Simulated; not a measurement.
Saddle point of CH5BF2S, closed shell (CH₃BF₂ ([CH3][B]([F])[F]) + H₂S → BHSF₂ ([F][B]([F])[SH]) + CH₄; bonds formed: B1–S6, C2–H5; bonds broken: B1–C2, H5–S6), PBE0-D4/def2-TZVP structure:

```
10
angstrom
B -0.8003 0.1915 -0.0282
C 0.7744 0.0350 -0.7964
F -1.7190 -0.3877 -0.8242
F -0.9706 1.4773 0.3341
H 0.3340 -0.5866 0.4002
S -0.6382 -0.9945 1.6751
H 1.6230 0.5290 -0.3229
H 1.0628 -0.9276 -1.2210
H 0.4331 0.6677 -1.6214
H -0.0994 -0.0040 2.4046
```

Energies are electronic, without zero-point energy. Barriers and step energies count from the start structure reached by relaxing down the imaginary mode; all methods use the PBE0-D4 structures, on which another method's saddle can fall below an end. Computed with an electronic-structure code (basis: def2-TZVPP, with def2-QZVPP for the basis limit); correlated methods freeze the cores. B3LYP uses VWN-RPA correlation. Extrapolation: Hartree–Fock as exp(−7.88 √X), correlation as X^−2.97.

```csv
method,barrier (kJ/mol),step energy (kJ/mol)
SPW92,96.6,-38.8
PBE-D4,130.7,-46.6
BLYP-D4,162.3,-45.2
r2SCAN-D4,143.7,-46.6
B97M-V,164.9,-46.9
PBE0-D4,148.5,-44.3
B3LYP-D4,174.2,-43.4
r2SCAN0-D4,?,-44.2
BHLYP-D4,?,-41.0
CAM-B3LYP-D4,181.0,-40.5
wB97X-V,174.8,-41.8
wB97M-V,173.1,-40.1
B2PLYP,178.0,-45.2
PBE-QIDH,?,-44.3
RPA on PBE,179.1,-42.2
HF,260.4,-42.6
MP2,165.5,-45.5
CCSD,193.2,-40.8
CCSD(T),178.5,-42.3
```

Problem. Fill in the withheld barriers. (An estimate is asked for; the value comes from the calculation.)

Solution. The calculation gives: BHLYP-D4 197.6; PBE-QIDH 162.5; r2SCAN0-D4 156.9 kJ/mol. Each is the energy of the saddle less that of the start structure, by the same method.

For comparison, the barrier by CCSD(T) at an estimated basis limit (MP2 extrapolated from triple and quadruple zeta, plus CCSD(T) − MP2 in triple zeta) is 174.5 kJ/mol.

T1 diagnostic: at most 0.012.

Labels in which every atom is bracketed show which atoms are joined, not bond orders.

For scale, one of the runs: CCSD(T)/def2-TZVPP, 236 basis functions, launched by `dft run in.yaml --threads 4 --pin off --events-out ev --progress --plain --max-ram 9574MiB`. Hardware: 4 CPU threads of an Arm Neoverse N1, shared host. Wall time 3.5 min; peak host memory 4.6 GiB.
